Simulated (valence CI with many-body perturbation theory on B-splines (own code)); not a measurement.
**Cm⁸⁹⁺: key properties**

Level of theory: relativistic CI+MBPT: five valence electrons over a frozen Dirac-Fock core [He], radial functions for each j: 9 s, 9 p, 8 d, 6 f, 3 g, 1 h, with the one-electron correlation potential Σ1, the two-electron term Σ2, the three-electron term Σ3, Breit, model QED; selected CI, second order for the rest (own B-spline code, finite nucleus).

The last digits are not significant, and no measured levels were compared; by estimate large intervals hold to a few tenths of a per cent, small ones and those within an open d or f shell to about a per cent. Among the levels kept, up to 1400 cm⁻¹ of a level comes from second order outside the variational space, and about a tenth of that is noise between levels of different J, which matters for small intervals.

Levels are named by their leading jj configuration (3d3/2^4 stands for four electrons in 3d with j = 3/2), which in mixed levels can hold well under half, so a name can repeat and another be missing.

Rates and lifetimes use the calculated energies. Strong lines usually hold to 10 to 20 %, long lifetimes can be off by a factor of two.

Task: What is the ground level?

Result: (2s^2 2p1/2^2 2p3/2) J=3/2, composition 50 % 2s2 2p3 2P° + 28 % 2s2 2p3 2D° + 23 % 2s2 2p3 4S°, g = 1.277.

Task: Where does the other parity begin?

Result: At (2s 2p1/2^2 2p3/2^2) J=5/2, 5419 eV.

Task: Among levels below 22120 eV, which E1 lines absorb most strongly from the ground level?

Result: to (2s^2 2p1/2^2 3d5/2) J=5/2 at 0.07429 nm, f = 0.540; to (2s^2 2p1/2 2p3/2 3d3/2) J=5/2 at 0.05820 nm, f = 0.446; to (2s^2 2p1/2 2p3/2 3d3/2) J=3/2 at 0.05818 nm, f = 0.264.

Task: Name the longest-lived excited levels whose lifetime is computed, and their main decay.

Result: (2s^2 2p1/2 2p3/2^2) J=5/2 at 4902 eV lives 5.47 ps, mostly by M1 to (2s^2 2p1/2^2 2p3/2) J=3/2; (2s^2 2p1/2 2p3/2^2) J=1/2 at 4987 eV lives 1.89 ps, mostly by M1 to (2s^2 2p1/2^2 2p3/2) J=3/2.

Task: How well does LS coupling describe the low levels?

Result: Among the lowest 20 levels the leading LS term, summed over configurations, holds 64 % on average. For single configurations the figures are 64 % in LS and 100 % in jj coupling. Terms mix most in the J = 3/2 level at 16224 eV, where the leading one holds 36 %.

Run time: the calculation behind this needed 2.7 min of wall time on one thread of AMD EPYC 7R43 (Zen 3). The host was shared, so the time is rough.
